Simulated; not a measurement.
Results of a calculation; reference values are marked as such.
Species: In7+. Configuration: [Ar] 3d9 4s2 4p6 4d7 (not the ground configuration).

Code: a radial shooting solver on a logarithmic mesh with Libxc functionals. Model: scalar-relativistic Kohn-Sham, LDA (Slater exchange, Perdew-Wang correlation), spin-polarised, spherical densities, finite nucleus; open shells are filled with parallel spins first (spin-orbit coupling, left out, can overturn this in heavy ions); Fermi nuclear charge, rms radius 4.6156 fm.

Energy parts (eV):
part                       energy
total                 -159076.495
kinetic                165801.409
electron-nucleus      -379247.879
Hartree                 58422.403
exchange-correlation    -4052.428

Orbitals (lengths in bohr, moments of r in powers of bohr; r(90%) holds 90 % of the orbital's charge):
| orbital | occ. | eigenvalue (eV) | r(90%) |
|---|---|---|---|
| 1s up | 1 | -27874.07 | 0.0534 |
| 1s down | 1 | -27873.97 | 0.0534 |
| 2s up | 1 | -4308.844 | 0.199 |
| 2s down | 1 | -4305.730 | 0.199 |
| 2p up | 3 | -3885.893 | 0.183 |
| 2p down | 3 | -3883.438 | 0.183 |
| 3s up | 1 | -929.8897 | 0.509 |
| 3s down | 1 | -926.7651 | 0.510 |
| 3p up | 3 | -791.5749 | 0.517 |
| 3p down | 3 | -788.3877 | 0.517 |
| 3d up | 5 | -578.4890 | 0.503 |
| 3d down | 4 | -574.7239 | 0.503 |
| 4s up | 1 | -237.3025 | 1.17 |
| 4s down | 1 | -233.8821 | 1.17 |
| 4p up | 3 | -193.7395 | 1.26 |
| 4p down | 3 | -190.3796 | 1.27 |
| 4d up | 5 | -128.7393 | 1.48 |
| 4d down | 2 | -125.5625 | 1.49 |

The highest occupied level is 4d down at -125.56 eV. The density falls to 0.001 e/bohr^3 at r = 2.42 bohr. Spin moment in Bohr magnetons: 4. The spin density at the nucleus is -3.417 e/bohr^3 (1s -0.748, 2s -6.394, 3s 3.133, 4s 0.592).

Time and hardware: the calculation behind this needed 0.18 s of wall time on one thread (processor not recorded).
